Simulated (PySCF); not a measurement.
H3InO2, SMILES `[InH]([OH])[OH]`, neutral singlet in the gas phase.

Cartesian coordinates (Å):
SMILES: [InH]([OH])[OH]
```xyz
6

O     -1.8596    -0.0674    -0.0655
In     0.0334     0.5295     0.0582
O      1.1267    -0.8429    -0.9028
H     -1.9301    -0.8952    -0.5545
H      0.5572     1.9410     0.8420
H      2.0726    -0.6649    -0.9131
```
Charge 0, multiplicity 1.

All levels are single points at this geometry (B3LYP-D3(BJ)/def2-TZVP); Pople sets use spherical d functions. Orbital energies aren't observables, and empty levels follow the basis.

ωB97X-D3(BJ)/def2-TZVP in PySCF gives dipole (D) = 2.49.

### Question
Estimate the dipole (D) from each of these levels: PBE-D3(BJ)/def2-TZVP in PySCF; B3LYP/6-31G* (LANL2DZ on In) in PySCF; B3LYP/LANL2DZ in PySCF; M06-2X/6-31G* (LANL2DZ on In) in PySCF; SVWN5/6-31G* (LANL2DZ on In) in PySCF.

### Answer

```json
[
 {"level": "PBE-D3(BJ)/def2-TZVP in PySCF", "dipole (D)": "2.18"},
 {"level": "B3LYP/6-31G* (LANL2DZ on In) in PySCF", "dipole (D)": "2.35"},
 {"level": "B3LYP/LANL2DZ in PySCF", "dipole (D)": "3.00"},
 {"level": "M06-2X/6-31G* (LANL2DZ on In) in PySCF", "dipole (D)": "2.55"},
 {"level": "SVWN5/6-31G* (LANL2DZ on In) in PySCF", "dipole (D)": "2.19"}
]
```
